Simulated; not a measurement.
Reaction (formal hydrolysis of the Si–C bond): `OCC[SiH2]S` + H₂O → `O[SiH2]S` + ethanol

Program: an electronic-structure code. Geometries: PBE0-D4/def2-TZVP. ΔE: electronic, gas phase. CBS: MP2 limit from def2 TZ/QZ plus the TZ coupled-cluster correction, frozen cores. This one scheme is used for every species. Functionals use def2-TZVPP. B3LYP here is the variant with VWN-RPA as its local correlation; programs differ in this. One conformer a species, not always the lowest.

| level | ΔE (kJ/mol) | difference from CCSD(T)/CBS |
| --- | --- | --- |
| PBE-D4 | -90.5 | 4.4 |
| r2SCAN-D4 | -101.1 | -6.2 |
| PBE0-D4 | -91.8 | 3.1 |
| B3LYP-D4 | -100.4 | -5.5 |
| ωB97X-V | -98.5 | -3.6 |
| ωB97M-V | -97.5 | -2.6 |
| B2PLYP | -107.7 | -12.8 |
| PBE | -98.2 | -3.3 |
| r2SCAN | -103.5 | -8.6 |
| PBE0 | -98.8 | -3.9 |
| B3LYP | -112.5 | -17.6 |
| HF/def2-TZVPP | -123.4 | -28.5 |
| MP2/def2-TZVPP | -96.2 | -1.3 |
| SCS-MP2/def2-TZVPP | -102.2 | -7.3 |
| CCSD/def2-TZVPP | -100.3 | -5.4 |
| CCSD(T)/def2-TZVPP | -96.9 | -2.0 |
| HF/def2-QZVPP | -124.5 | -29.6 |
| MP2/def2-QZVPP | -95.4 | -0.5 |
| SCS-MP2/def2-QZVPP | -101.5 | -6.6 |
| HF/CBS(def2) | -124.6 | -29.7 |
| MP2/CBS(def2) | -94.2 | 0.7 |
| CCSD/CBS(def2) | -98.3 | -3.4 |
| CCSD(T)/CBS | -94.9 | 0 |

Largest T1 diagnostic among the species: 0.011.

The D4 term adds +12.1 kJ/mol with B3LYP and +7.0 kJ/mol with PBE0; it sums over pairs of atoms, weighted by their polarisabilities, and B3LYP, whose exchange is more repulsive, gets the larger term. In def2-TZVPP, CCSD(T) changes the Hartree–Fock value by +26.6 kJ/mol (the triples alone add +3.4 kJ/mol) and MP2 changes it by +27.2 kJ/mol.

CCSD(T)/CBS has its own doubt, a few kJ/mol and more with outer-core shells, so smaller differences from it don't rank the levels.

Wall-clock times of runs on species here (3 to 13 atoms): CCSD(T)/def2-QZVPP single point, 1.4 s on 2 threads; r2SCAN-D4/def2-TZVPP single point (4 runs), 0.45 to 7.5 s each on 2 to 4 threads; wB97M-V/def2-TZVPP single point (4 runs), 0.55 to 17 s each on 2 to 4 threads; PBE0-D4/def2-TZVP vibrational analysis (3 runs), 0.8 s to 1.9 min each on 2 threads. They ran on AMD EPYC 7571 or Arm Neoverse V2 (where recorded). Some hosts were shared, so the times are rough. The program was a development build.
